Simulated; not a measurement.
Computed with an electronic-structure code on PBE0-D4/def2-TZVP structures; ΔE is electronic, products minus reactants. CBS: MP2 limit from def2 TZ/QZ plus the TZ coupled-cluster correction, frozen cores. This one scheme is used for every species. DFT in def2-TZVPP. Each species was taken in one conformer, which may not be the lowest.

Reaction (cleavage of the Si–Al bond): `[OH][Al]([OH])[SiH3]` + `C[O][Al]([OH])[OH]` → `C[O][Al]([OH])[O][SiH3]` + `[OH][AlH][OH]`

`[OH][Al]([OH])[SiH3]`:

```xyz
9

O    -1.002    0.656    1.751
Al   -0.563    0.383    0.138
O    -1.442    0.967   -1.188
Si    1.428   -0.936   -0.319
H    -1.762    1.145    2.060
H    -2.244    1.485   -1.160
H     1.054   -2.293   -0.810
H     2.266   -1.109    0.899
H     2.266   -0.297   -1.371
```

`C[O][Al]([OH])[OH]`:

Z-matrix (Å, degrees):
```
C
O 1 1.399
H 1 1.095 2 110.0
H 1 1.096 2 112.5 3 -120.6
H 1 1.095 2 110.0 3 118.7
Al 2 1.678 1 134.3 3 120.6
O 6 1.689 2 119.4 1 -0.0
O 6 1.689 2 120.5 1 180.0
H 7 0.955 6 122.5 2 -180.0
H 8 0.955 6 122.3 2 -0.0
```

`C[O][Al]([OH])[O][SiH3]`:

```xyz
13

C     2.034   -1.454   -0.239
O     0.682   -1.742   -0.024
Al   -0.699   -0.805    0.140
O    -2.195   -1.539    0.397
O    -0.617    0.866    0.053
Si   -0.962    2.451    0.033
H     2.638   -1.849    0.584
H     2.376   -1.927   -1.165
H     2.227   -0.377   -0.316
H    -2.288   -2.488    0.456
H     0.277    3.228   -0.240
H    -1.959    2.756   -1.028
H    -1.513    2.880    1.347
```

`[OH][AlH][OH]`:

Cartesian coordinates in Å:
```
O -1.490 0.241 -0.031
Al 0.169 0.504 -0.237
O 1.368 -0.605 0.202
H -1.900 -0.536 0.342
H 0.622 1.860 -0.874
H 1.231 -1.463 0.597
```

```
                  species  B2PLYP energy (Eh)
   `[OH][Al]([OH])[SiH3]`          -685.24543
     `C[O][Al]([OH])[OH]`          -509.21748
`C[O][Al]([OH])[O][SiH3]`          -799.83979
          `[OH][AlH][OH]`          -394.66278
```

Problem. Work out ΔE.

Solution. ΔE = (-799.83979) + (-394.66278) − (-685.24543) − (-509.21748) = -0.03966 Eh = -104.1 kJ/mol. CCSD(T)/CBS gives -99.3 kJ/mol.

Largest T1 diagnostic among the species: 0.013.

Leaving LDA and LC-ωPBE aside and taking each functional with its dispersion term where it has one, the values, not all of them listed here, spread over 39.5 kJ/mol, from BHLYP-D4 to PBE-D4. From BLYP to BHLYP (50 % exact exchange), in def2-TZVPP and without D4, ΔE moves by −19.3 kJ/mol. At CCSD(T), def2-SVP lies +3.2 kJ/mol from the extrapolated value and def2-TZVPP −0.0 kJ/mol.

Wall-clock times of runs on species here (6 to 13 atoms): BHLYP-D4/def2-TZVPP single point (4 runs), 0.45 to 4 s each on 2 to 4 threads, plus one NVIDIA H100 GPU for one of the runs; LC-wPBE/def2-TZVPP single point (4 runs), 0.45 to 3.4 s each on 2 to 4 threads, plus one NVIDIA H100 GPU for one of the runs; PBE0-D4/def2-TZVP relaxation (4 runs), 2.6 to 32 s each on 2 to 4 threads, plus one NVIDIA H100 GPU for one of the runs; PBE0-D4/def2-TZVP vibrational analysis (4 runs), 11 s to 2.3 min each on 2 to 4 threads, plus one NVIDIA H100 GPU for one of the runs. They ran on various AMD EPYC, Arm Neoverse and Intel Xeon processors. The hosts and some GPUs were shared, so the times are rough. The program was a development build.
